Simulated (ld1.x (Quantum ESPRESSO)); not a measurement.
**protactinium (Pa), ultrasoft: configuration errors across variants**

protactinium (Pa), ultrasoft, made with ld1.x (Quantum ESPRESSO) 7.5 (LDA (PZ), scalar-relativistic). Core [Xe] 4f14, reference 5d10 5f2 6s2 6p6 6d1 7s1.75 7p0.25. Waves: 6s (bound): rcut 1.90, rcutus 2.20 bohr; 7s (bound): rcut 1.90, rcutus 2.20 bohr; 6p (bound): rcut 2.60, rcutus 2.85 bohr; 7p (bound): rcut 2.60, rcutus 2.85 bohr; 5d (bound): rcut 1.20, rcutus 1.45 bohr; 6d (bound): rcut 1.20, rcutus 1.45 bohr; 5f (bound): rcut 1.40, rcutus 1.90 bohr; 5f channel at 0.55 Ry: rcut 1.40, rcutus 1.90 bohr. Local part: all-electron potential smoothed inside 1.45 bohr (lloc = -2). Core correction: a·sin(br)/r model core, default radius (core density twice the valence density). Augmentation charge: PSQ, radius 1.35 bohr.

All-electron excitation energies from the reference (eV): (1) 5d10 5f2 6s2 6p6 6d1 7s2 7p0 -0.776; (2) 5d10 5f2 6s2 6p6 6d1 7s1 7p0 6.030; (3) 5d10 5f2 6s2 6p6 6d1 7s0 7p0 18.147; (4) 5d10 5f1 6s2 6p6 6d1 7s2 7p0 6.715; (5) 5d10 5f1 6s2 6p6 6d2 7s2 7p0 0.263; (6) 5d10 5f2 6s2 6p6 6d1 7s1 7p1 2.405; (7) 5d10 5f1 6s2 6p6 6d2 7s1 7p0 7.510; (8) 5d10 5f2 6s2 6p6 6d1 7s1.75 7p0.25 spin -0.791; (9) 5d10 5f2 6s2 6p6 6d1 7s2 7p0 spin -1.457.

Spin tests fill each open shell by Hund’s rule, majority spin first.

The overlap operator is not positive definite (basis up to 400 Ry) in “base”, “waves 5f (bound): rcut 1.16, rcutus 1.22 bohr; 5f channel at 0.55 Ry: rcut 1.16, rcutus 1.22 bohr”, “waves 5f (bound): rcut 1.34, rcutus 1.42 bohr; 5f channel at 0.55 Ry: rcut 1.34, rcutus 1.42 bohr”, “waves 5f (bound): rcut 1.40, rcutus 1.88 bohr; 5f channel at 0.55 Ry: rcut 1.40, rcutus 1.88 bohr”, “waves 5f (bound): rcut 1.40, rcutus 2.68 bohr; 5f channel at 0.55 Ry: rcut 1.40, rcutus 2.68 bohr”, “waves 5f (bound): rcut 1.40, rcutus 2.82 bohr; 5f channel at 0.55 Ry: rcut 1.40, rcutus 2.82 bohr”. Such files are unfit for use, however small their errors in these radial tests.

3 further variants failed, have other tests or too few solved ones, and are left out.

Errors AE − PS in meV (a dash: test not solved or not reliable):

```csv
change,(1),(2),(3),(4),(5),(6),(7),(8),(9),bound ghosts
base,+0.3,-5.0,-18,+121,+97,-1.3,+74,+117,+117,not determined (overlap not positive)
"waves 5f (bound): rcut 1.16, rcutus 1.22 bohr; 5f channel at 0.55 Ry: rcut 1.16, rcutus 1.22 bohr",+0.3,-4.9,-17,+124,+72,-1.3,+38,+67,+67,not determined (overlap not positive)
"waves 5f (bound): rcut 1.34, rcutus 1.42 bohr; 5f channel at 0.55 Ry: rcut 1.34, rcutus 1.42 bohr",+0.4,-4.5,-15,+95,-15,-1.3,-70,-6.0,-6.3,not determined (overlap not positive)
"waves 5f (bound): rcut 1.40, rcutus 1.88 bohr; 5f channel at 0.55 Ry: rcut 1.40, rcutus 1.88 bohr",+0.3,-5.0,-18,+121,+97,-1.3,+74,+117,+117,not determined (overlap not positive)
"waves 5f (bound): rcut 1.40, rcutus 2.68 bohr; 5f channel at 0.55 Ry: rcut 1.40, rcutus 2.68 bohr",+0.3,-5.1,-19,+118,+59,-1.3,+21,+72,+72,not determined (overlap not positive)
"waves 5f (bound): rcut 1.40, rcutus 2.82 bohr; 5f channel at 0.55 Ry: rcut 1.40, rcutus 2.82 bohr",+0.3,-5.1,-20,–,–,–,–,–,–,not determined (overlap not positive)
```

Question: Give the same row for: waves 5f (bound): rcut 1.40, rcutus 2.30 bohr; 5f channel at 0.55 Ry: rcut 1.40, rcutus 2.30 bohr.

Answer: +0.3, -4.9, -18, +122, +85, -1.3, +57, +85, +85; bound ghosts: not determined (overlap not positive). Its overlap operator is not positive definite in a basis up to 400 Ry (lowest eigenvalue p -0.04), so the file is unfit for use: the generalised eigenproblem breaks down once the basis is large enough, and its test numbers describe a broken file.

Time and hardware: 7 timed runs behind this needed 3.5 to 9.9 s of wall time each (median 6.2 s), on one thread (processor not recorded).
